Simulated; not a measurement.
The numbers below are computed, except where a source is named.
Species: Rb. Configuration: [Kr] 5s1. Level of theory: scalar-relativistic Kohn-Sham, LDA (Slater exchange, Perdew-Wang correlation), spin-polarised, spherical densities, point nucleus; open shells are filled with parallel spins first (spin-orbit coupling, left out, can overturn this in heavy ions) (a radial shooting solver on a logarithmic mesh with Libxc functionals).

Normalised radial functions P(r) = r R(r), r in bohr:

```
   r/bohr * 4s down, o 4p down (the largest magnitude, 0.946, reaches the edge; | marks zero, & curves that meet)
  0.00468                             o  *
 0.006394                             o  *
 0.008666                             o   *
  0.01184                             |o   *
  0.01617                             |o   *
   0.0221                             | o  *
  0.02995                             |  o*
  0.04091                             | * o
  0.05589                            *|     o
  0.07574                        *    |      o
   0.1035                     *       |      o
   0.1414                     *       |    o
   0.1931                           *o|
   0.2617                      o      |      *
   0.3576                 o           |             *
   0.4885                    o        |         *
   0.6674                         *   | o
   0.9045         *                   |             o
    1.236  *                          |                      o
    1.688       *                     |                      o
    2.306                 *           |               o
    3.126                         *   |       o
     4.27                            *|  o
    5.833                             *o
    7.906                             &
     10.8                             &
    14.76                             &
    20.16                             &
```

4s down: eigenvalue -31.889 eV, 3 radial nodes at r = 0.0515, 0.210, 0.618 bohr, <r> = 1.45 bohr, 90 % of the charge inside 2.15 bohr. 4p down: eigenvalue -15.934 eV, 2 radial nodes at r = 0.187, 0.641 bohr, <r> = 1.72 bohr, 90 % of the charge inside 2.62 bohr.

Run time: the calculation behind this took 0.21 s on one thread (processor not recorded).
